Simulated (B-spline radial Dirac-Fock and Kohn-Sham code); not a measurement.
# Es⁴⁺: eigenvalues, ΔSCF and the reference

System: the Es⁴⁺ ion, [Rn] 5f9.

The density-functional columns are spherical, spin-unpolarised Dirac-Kohn-Sham results without Breit or QED terms: −ε is minus the orbital energy of the initial state and ΔSCF the difference of two total energies. The reference in the last column comes from Dirac-Fock ΔSCF + Breit + QED. All numbers are from a radial finite-basis atomic code, in eV; a selection of levels is shown. The Kohn-Sham columns are given as differences from the reference. For the 1s level of heavy atoms much of the gap between ΔSCF and the reference is the Breit and QED part, -956.0 eV here; for other levels the error of the functional can be larger.

```
     level  LDA −ε − DF  LDA ΔSCF − DF  PBE −ε − DF  PBE ΔSCF − DF  Dirac-Fock
    K (1s)        +87.3         +961.6       +186.1        +1064.3    138448.5
   L1 (2s)       -185.2          -14.3       -168.2           +2.2     26848.8
L2 (2p1/2)        -96.1         +130.8        -87.3         +139.5     25920.8
L3 (2p3/2)       -157.8           +8.8       -154.8          +11.6     20439.5
   M1 (3s)       -125.8          -73.8       -121.3          -69.4      7045.9
M2 (3p1/2)        -97.2          -40.3        -95.2          -38.4      6623.9
M3 (3p3/2)       -101.3          -54.2       -100.8          -53.8      5326.6
M4 (3d3/2)        -75.5          -18.2        -75.8          -18.5      4676.3
M5 (3d5/2)        -79.4          -25.2        -79.7          -25.6      4427.9
   N1 (4s)        -76.1          -52.9        -74.1          -50.9      1945.8
N2 (4p1/2)        -64.1          -40.7        -63.2          -39.8      1750.6
N3 (4p3/2)        -62.5          -41.7        -61.7          -41.0      1397.1
N4 (4d3/2)        -46.8          -25.6        -46.7          -25.6      1090.2
N5 (4d5/2)        -46.5          -26.0        -46.5          -26.0      1027.1
N6 (4f5/2)        -24.6           -2.9        -25.1           -3.4       621.3
N7 (4f7/2)        -25.1           -3.7        -25.6           -4.2       604.4
   O1 (5s)        -30.7          -18.3        -31.0          -18.7       495.5
O2 (5p1/2)        -24.6          -12.5        -25.1          -13.0       413.7
O3 (5p3/2)        -26.3          -15.2        -26.3          -15.1       324.4
O4 (5d3/2)        -15.4           -4.8        -15.6           -5.0       202.2
O5 (5d5/2)        -15.5           -5.1        -15.6           -5.2       188.7
 O6,7 (5f)         -5.7           +3.0         -5.9           +2.8       55.80
   P1 (6s)        -10.3           -2.3        -10.6           -2.7       112.6
P2 (6p1/2)         -6.0           +1.5         -6.4           +1.1       84.90
P3 (6p3/2)         -5.2           +1.5         -5.6           +1.1       68.29
```

Values without a named source are computed, but for edge energies of neutral atoms, which are taken from tables.
